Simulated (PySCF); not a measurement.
Telling isomers of C₆H₆O₂P₂ apart by NMR

No relativistic terms, rapidly exchanging positions averaged, one conformer, gas phase. PBE0/pcSseg-1 with gauge-including orbitals; GFN2-xTB geometry; PySCF 2.14.

Shifts are taken against calculated references (same method and geometry level): ¹H (σ = 31.72 ppm) and ¹³C (σ = 186.93 ppm) against TMS. Splittings of carbon signals by F and P are missing where no couplings were computed. Where no couplings were computed, multiplicities follow the n + 1 count of equivalent neighbours, and m marks all less simple cases (inequivalent or close neighbours, rings, F or P nearby). Shifts are as computed. Against solution values, carbons near 30 ppm lie about +3 ppm off and those near 130 ppm about +5 ppm. Of 1211 compounds with measured shifts, 218 miss one by over three times the rms of a fit or turn the order of signals round; such compounds aren't used in these exercises.

(1) Tabulate the signals of `COC(=O)c1ccpcp1`, `COC(=O)c1cpcpc1` and their relative energies.

(2) What is the quickest way to tell COC(=O)c1ccpcp1 from COC(=O)c1cpcpc1?

## Answers

(1) 
```json
{"SMILES": "COC(=O)c1ccpcp1", "carbon types": "2×C 3×CH 1×CH3", "δC": "198.3, 174.3, 162.2, 162.0, 140.0, 53.3", "δH": "11.11 (m, 1H), 9.57 (m, 1H), 9.28 (m, 1H), 4.19 (s, 3H)", "E rel. (kcal/mol)": "0.9"}
{"SMILES": "COC(=O)c1cpcpc1", "carbon types": "2×C 3×CH 1×CH3", "δC": "201.3, 173.0, 163.5, 135.1, 54.8", "δH": "11.22 (m, 1H), 10.46 (m, 2H), 4.27 (s, 3H)", "E rel. (kcal/mol)": "0.0"}
```

Energies are electronic energies at PBE0/pcSseg-1 on these geometries, without zero-point or thermal terms, each for the one conformer computed, which needn't be the lowest.

(2) Count the carbon signals: 6 against 5. The first has an aromatic CH at 140.0 ppm, the second a substituted aromatic carbon (C) at 135.1 ppm. Their most deshielded carbons lie at 198.3 and 201.3 ppm.

Timing: of two timed runs behind this (PBE0/pcSseg-1 NMR shielding; inputs of 16 atoms), the shorter needed 48 s of wall time and the longer 58 s, on one thread of Arm Neoverse V1. The hosts were shared with other jobs, which can slow a run.
